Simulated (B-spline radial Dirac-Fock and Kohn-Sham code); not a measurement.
# Bk: L3-M23M23 lines in intermediate coupling

System: neutral berkelium, [Rn] 5f9 6d2 (not the ground configuration).

Input file task.json (cfg lists n, l and occupation; rrms is the nuclear radius in fm):

```json
{"items": [{
  "Z": 97,
  "q": 0,
  "cfg": [[1, 0, 2], [2, 0, 2], [2, 1, 6], [3, 0, 2], [3, 1, 6], [3, 2, 10], [4, 0, 2], [4, 1, 6], [4, 2, 10], [4, 3, 14], [5, 0, 2], [5, 1, 6], [5, 2, 10], [5, 3, 9], [6, 0, 2], [6, 1, 6], [6, 2, 2]],
  "A": 247,
  "rrms": 5.8153,
  "do": ["binding", "quiet", "double"]
}]}
```

Command: `python xray_run.py task.json out`

Calculated with an atomic code on a B-spline grid, using multi-electron Dirac-Fock with separately optimised hole states, Breit and Lamb-shift corrections added in first order. The two-hole levels come from diagonalising the Coulomb interaction among the jj configurations; intensities are independent-particle Coulomb rates. Kinetic energies are from the vacuum level. Correlation and solid-state effects are left out. Open outer shells are spectators and are not coupled to the holes.

| kinetic energy (eV) | J | leading jj holes (weight) | leading LS term (weight) | intensity (%) |
| --- | --- | --- | --- | --- |
| 7027.9 | 0 | M2M2 (1.00) | ³P0 (0.66) | 0.0 |
| 8205.5 | 2 | M2M3 (1.00) | ¹D2 (0.67) | 33.5 |
| 8218.5 | 1 | M2M3 (1.00) | ³P1 (1.00) | 14.7 |
| 9355.6 | 0 | M3M3 (1.00) | ¹S0 (0.66) | 12.3 |
| 9381.9 | 2 | M3M3 (1.00) | ³P2 (0.67) | 39.5 |

The strongest line, by its leading LS label ³P2, lies at 9381.9 eV. The mean weight of the leading component is 1.00 in jj and 0.73 in LS coupling, so jj labels describe these levels better.
